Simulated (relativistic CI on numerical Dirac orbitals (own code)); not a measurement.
# Judd-Ofelt analysis for Es3+

Method of calculation: Dirac-Coulomb-Breit CI, KLI orbitals optimised for each configuration, model QED (radiative potential, 1s self-energy scaled to tabulated hydrogen-like ionisation energies), valence Slater integrals scaled by 0.85 (own radial code, finite nucleus).

Configuration 5f10 alone, in intermediate coupling. Take Ω₂ = 1.71, Ω₄ = 2.27, Ω₆ = 0.6 (10⁻²⁰ cm²) and refractive index n = 1.74 as given. A_ED = 64π⁴e²ν³ n(n² + 2)²/[27h(2J + 1)] Σ Ω_λ |U^λ|², in Gaussian units with ν in cm⁻¹, and A_MD is n³ times the free-ion magnetic-dipole rate; a dash marks a rate that is forbidden or under 2 % of the level's free-ion decay.

Emitting level 5F_4 at 18634 cm⁻¹ (radiative decay alone: multiphonon quenching in a host is left out, and the level can lie too high or too low):

```tsv
To	ν (cm⁻¹)	U² squared	U⁴ squared	U⁶ squared	Free-ion A(M1) (s⁻¹)
5I_8	18634	0.0000	0.4067	0.3708	-
5I_7	7986	0.0000	0.0294	0.0059	-
3G_5	7022	0.5390	0.0016	0.5099	0.0948
5I_6	4839	0.0221	0.0780	0.0001	-
3D_2	4563	0.1135	0.5159	0.1740	-
```

(1) Give the rates, branching ratios and the radiative lifetime.

Results:

(1) The rates are:

```
  To  λ (nm)  A_ED (s⁻¹)  A_MD (s⁻¹)  β (%)
5I_8     537        2910           0   92.2
5I_7    1252        14.1           0    0.4
3G_5    1424         167       0.499    5.3
5I_6    2066        9.57           0    0.3
3D_2    2192        54.8           0    1.7
```

τ_rad = 3.17e-04 s. Computed level positions enter as ν³, so measured ones would change the rates. For the strongest line (537 nm) and an assumed effective width Δλ = 8.6 nm (300 cm⁻¹), the Füchtbauer-Ladenburg formula σ = λ⁴A/(8πcn²Δλ) gives a peak emission cross-section of 1.2 × 10⁻²⁰ cm². The line to 3G_5 has a large U² element and is therefore hypersensitive to the surroundings through Ω₂.

Timing: the calculation behind this needed 0.52 s on one thread (processor not recorded).
